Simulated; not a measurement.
Consider the cleavage of the Si–B bond: `C[SiH2]BO` + `N[SiH3]` → `C[SiH2]N[SiH3]` + `BO`.

Isolated molecules relaxed with PBE0-D4/def2-TZVP; ΔE leaves out vibrations. CCSD(T)/CBS is the MP2 limit (def2-TZVPP, def2-QZVPP) plus CCSD(T) − MP2 in def2-TZVPP, frozen cores. This one scheme is used for every species. DFT in def2-TZVPP. One conformer a species, not always the lowest.

`C[SiH2]BO`:

Z-matrix (Å, degrees):
```
C
Si 1 1.877
H 1 1.092 2 110.6
H 1 1.092 2 110.5 3 119.2
H 1 1.092 2 111.4 3 -120.4
B 2 2.027 1 113.8 3 -59.9
H 2 1.495 1 110.0 3 62.1
H 2 1.495 1 110.0 3 178.3
O 6 1.354 2 118.7 1 -0.7
H 6 1.207 2 122.5 1 179.4
H 9 0.962 6 113.7 2 -179.9
```

`N[SiH3]`:

Z-matrix (Å, degrees):
```
Si
N 1 1.720
H 1 1.486 2 107.9
H 1 1.494 2 116.0 3 -120.3
H 1 1.486 2 107.9 3 119.4
H 2 1.007 1 119.6 3 -168.6
H 2 1.007 1 119.6 3 49.2
```

`C[SiH2]N[SiH3]`:

Z-matrix (Å, degrees):
```
C
Si 1 1.865
H 1 1.094 2 110.6
H 1 1.093 2 110.9 3 120.2
H 1 1.093 2 111.0 3 -119.6
N 2 1.730 1 112.8 3 179.6
H 2 1.491 1 108.4 3 57.3
H 2 1.487 1 110.4 3 -61.8
Si 6 1.724 2 128.4 1 114.8
H 6 1.011 2 115.9 1 -70.0
H 9 1.489 6 109.9 2 -142.1
H 9 1.491 6 113.5 2 97.9
H 9 1.485 6 108.1 2 -22.2
```

`BO`:

```xyz
5

B    -0.089   -0.258    0.320
O     0.196    0.917   -0.274
H    -0.248   -0.238    1.506
H    -0.174   -1.267   -0.326
H     0.315    0.847   -1.225
```

CCSD(T)/CBS gives -0.90 eV.

(1) Another level gave -0.92 eV. Which?
A. SCS-MP2/def2-TZVPP
B. PBE0-D4/def2-TZVPP
C. CAM-B3LYP-D4/def2-TZVPP
D. B97M-V/def2-TZVPP

Largest T1 diagnostic among the species: 0.014.

Answers

(1) C. CAM-B3LYP-D4 -0.92, B97M-V -0.83, PBE0-D4 -0.79, SCS-MP2/def2-TZVPP -0.98 eV.

Leaving LDA and LC-ωPBE aside and taking each functional with its dispersion term where it has one, the values, not all of them listed here, spread over 0.26 eV, from BHLYP-D4 to PBE-D4. LDA lies −0.04 eV from PBE without D4. At CCSD(T), def2-SVP lies +0.05 eV from the extrapolated value and def2-TZVPP +0.01 eV. From BLYP to BHLYP (50 % exact exchange), in def2-TZVPP and without D4, ΔE moves by −0.15 eV.

CCSD(T)/CBS has its own doubt, a few kJ/mol and more with outer-core shells, so smaller differences from it don't rank the levels.

Wall-clock times of runs on species here (5 to 13 atoms): PBE-D4/def2-TZVPP single point (4 runs), 0.65 to 3.5 s each; PBE0-D4/def2-TZVPP single point (4 runs), 0.6 to 3.7 s each; B3LYP-D4/def2-TZVPP single point (4 runs), 0.85 to 6 s each; B97M-V/def2-TZVPP single point (4 runs), 2 to 13 s each; CCSD(T)/def2-TZVPP single point (4 runs), 2.5 s to 7.1 min each; PBE0-D4/def2-TZVP vibrational analysis (4 runs), 13 s to 2.9 min each. They ran on 2 to 4 threads of various Arm Neoverse and Intel Xeon processors (where recorded). Some hosts were shared, so the times are rough. The program was a development build.
